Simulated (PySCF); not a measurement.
Levels of Ac⁵²⁺ from EOM-EA-GCCSD

Reference: closed-shell Ac⁵³⁺, [Kr]; one electron is added. Calculated with PySCF 2.14, two-component X2C-1e with screened spin-orbit coupling, an even-tempered Gaussian basis (18 s from 3.6 bohr⁻², ratio 2.6; 16 p from 4.6 bohr⁻², ratio 2.6; 11 d from 4.6 bohr⁻², ratio 2.6; 5 f from 4.7 bohr⁻², ratio 2.8); frozen [Ar] 3d10; the 114 highest virtual spinors dropped; of the others 74 kept and the rest restored at second order. No Breit or QED terms. Binding energies in eV.

| level | Koopmans |
| --- | --- |
| 4d3/2 | 2980.3 |
| 4d5/2 | 2928.0 |

(1) How does correlation move these levels?

For comparison, the ionisation energy of Ac⁵²⁺ is 2980 ± 4 eV (theoretical estimate listed by NIST; NIST Atomic Spectra Database, ionization energies).

Answers

(1) 4d3/2: second order 2982.1, EOM-CCSD 2982.0; 4d5/2: second order 2929.7, EOM-CCSD 2929.5.

The PySCF run behind this took 8.4 s (wall time) on one thread of Arm Neoverse V2. The host was shared with other jobs, which can slow a run. Work shared with other runs, such as the integrals, isn't counted.
